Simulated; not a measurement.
A search over several starts for the lowest SCF solution of Cu(CO)Me (C₂H₃CuO) at the given spin, in a small basis.

```yaml
crystal:
  periodic: [false, false, false]
  atoms:
    - {symbol: Cu, position_ang: [0.023855, -0.010499, 0.586869]}
    - {symbol: C, position_ang: [0.021785, -0.008200, 2.407677]}
    - {symbol: O, position_ang: [-0.003905, 0.004409, 3.555912]}
    - {symbol: C, position_ang: [-0.005616, 0.001585, -1.331792]}
    - {symbol: H, position_ang: [-1.045528, -0.019224, -1.723748]}
    - {symbol: H, position_ang: [0.525008, -0.879300, -1.753458]}
    - {symbol: H, position_ang: [0.484391, 0.911239, -1.741450]}
basis:
  gaussian: {orbitals: def2-SVP, initial_orbitals: start.molden}
hamiltonian: {xc: pbe0, dispersion: d4}
output: {orbitals: {seedname: orbitals}}
```

The file start.molden holds the orbitals of an earlier run on this structure, at another level or in another basis.

```sh
$ dft run in.yaml --threads 4 --pin off --events-out ev --progress --plain --max-ram 3916MiB
```

It prints (some lines left out):

```
Functional definition: PBE0
925 factors; integrals over basis functions are off by at most 1.1e-3 eV
mean field evaluation 1: about -48789.1229 eV, gradient 6.7e0 eV
mean field evaluation 2: about -48789.2542 eV, gradient 3.9e-1 eV
mean field evaluation 4: about -48789.4756 eV, gradient 9.1e-3 eV
mean field evaluation 8: about -48781.2340 eV, gradient 6.1e1 eV
mean field evaluation 16: about -48789.4727 eV, gradient 1.1e0 eV
mean field -48789.47558296 eV, -1792.9801569794 hartree, gradient 3.8e-5 eV, S^2 0.000000; 1 other end points of the search recorded, 0 dependent functions left out
reference -48789.47561518 eV, -1792.9801581634 hartree; 26, 26 occupied and 62, 62 virtual orbitals, 925 factors
Total energy: -48789.56427579 eV, -1792.9834163809 hartree
```

It took 1.1 s on 4 threads of Arm Neoverse V1 on a shared host.
